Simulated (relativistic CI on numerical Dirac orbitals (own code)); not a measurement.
# Crystal-field levels of Sg3+, 6d3

Calculated by Dirac-Coulomb-Breit CI, KLI orbitals optimised for each configuration, model QED, valence Slater integrals scaled by 0.85, one configuration in a parametric crystal field (own radial code).

Field parameters in Wybourne normalisation: Oh B⁴₀ = 21Dq, B⁴₄ = √(5/14) B⁴₀. The field is a parameter set, without covalency.

S and J are read from ⟨S²⟩ = S(S + 1) and ⟨J²⟩ = J(J + 1) of each level; they are not fictitious spins.

Oh, 10Dq = 7850 cm⁻¹, the lowest 10 levels:

| E (cm⁻¹) | Degeneracy | Irrep | S | J |
| --- | --- | --- | --- | --- |
| 0.0 | 4 | Γ8 | 1.35 | 2.08 |
| 7481 | 4 | Γ8 | 1.30 | 2.86 |
| 10158 | 2 | Γ7 | 1.44 | 2.68 |
| 11633 | 4 | Γ8 | 0.99 | 3.26 |
| 12244 | 2 | Γ6 | 1.14 | 3.48 |
| 13121 | 4 | Γ8 | 1.32 | 3.88 |
| 14241 | 4 | Γ8 | 0.97 | 3.56 |
| 15063 | 2 | Γ7 | 1.27 | 3.34 |
| 15982 | 2 | Γ6 | 1.22 | 1.94 |
| 17153 | 2 | Γ6 | 0.92 | 4.27 |

Oh, 10Dq = 39200 cm⁻¹, the lowest 16 levels:

```tsv
E (cm⁻¹)	Degeneracy	Irrep	S	J
0.0	4	Γ8	1.43	3.15
10784	4	Γ8	0.62	3.81
12844	4	Γ8	0.53	3.79
13780	2	Γ6	0.53	3.47
21648	2	Γ7	0.56	3.65
24198	4	Γ8	0.60	3.73
39078	2	Γ7	1.46	3.07
39948	4	Γ8	1.44	3.08
40631	4	Γ8	1.43	3.19
41828	2	Γ6	1.43	3.38
45264	2	Γ6	1.25	3.10
47288	4	Γ8	1.24	3.05
48243	2	Γ7	1.25	3.16
49795	4	Γ8	1.44	3.26
50604	2	Γ6	0.75	4.41
51943	4	Γ8	0.84	3.87
```

Oh, 10Dq = 32900 cm⁻¹, the lowest 16 levels:

| E (cm⁻¹) | Degeneracy | Irrep | S | J |
| --- | --- | --- | --- | --- |
| 0.0 | 4 | Γ8 | 1.42 | 3.08 |
| 10613 | 4 | Γ8 | 0.65 | 3.76 |
| 12752 | 4 | Γ8 | 0.54 | 3.81 |
| 13790 | 2 | Γ6 | 0.54 | 3.45 |
| 21426 | 2 | Γ7 | 0.61 | 3.61 |
| 23974 | 4 | Γ8 | 0.65 | 3.78 |
| 33095 | 2 | Γ7 | 1.45 | 3.08 |
| 33992 | 4 | Γ8 | 1.41 | 3.00 |
| 34612 | 4 | Γ8 | 1.41 | 3.26 |
| 35807 | 2 | Γ6 | 1.43 | 3.35 |
| 39169 | 2 | Γ6 | 1.23 | 3.17 |
| 41219 | 4 | Γ8 | 1.21 | 3.10 |
| 42136 | 2 | Γ7 | 1.23 | 3.25 |
| 43834 | 4 | Γ8 | 1.43 | 3.31 |
| 44526 | 2 | Γ6 | 0.76 | 4.37 |
| 45892 | 4 | Γ8 | 0.87 | 3.84 |

Levels of this model without a field, named by their leading LS term: 4F_3/2 0, 4F_5/2 6558, 4F_7/2 11135, 4P_3/2 12645, 4F_9/2 13421, 4P_1/2 14792, 2G_7/2 20805, 2H_9/2 21857 cm⁻¹.
